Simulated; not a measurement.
Harmonic frequencies (cm⁻¹) at PBE0-D4/def2-TZVP from the program: 65, 105, 134, 145, 181, 255, 310, 371, 470, 581, 588, 620, 651, 696, 752, 804, 837, 856, 899, 1266, 1344, 1444, 1447, 2184, 2706, 3026, 3047, 3130, 3144, 3147.

Each molecule was computed in one conformer, which needn't be the lowest.

Question: Which molecule is it?
A. `[AlH2][C@H]1C[Si@@H]1S`
B. `[AlH2][SiH]1CSC1`
C. `C=[C]([AlH2])[SiH2]S`
D. `C[SiH]1[CH2][Al]1[SH]`

Answer: D.

Wall-clock times of runs on species here: PBE0-D4/def2-TZVP vibrational analysis (4 runs), 2.3 to 4.2 min each. They ran on 4 threads of virtual AMD Turin (where recorded). Some shared hosts; development build.
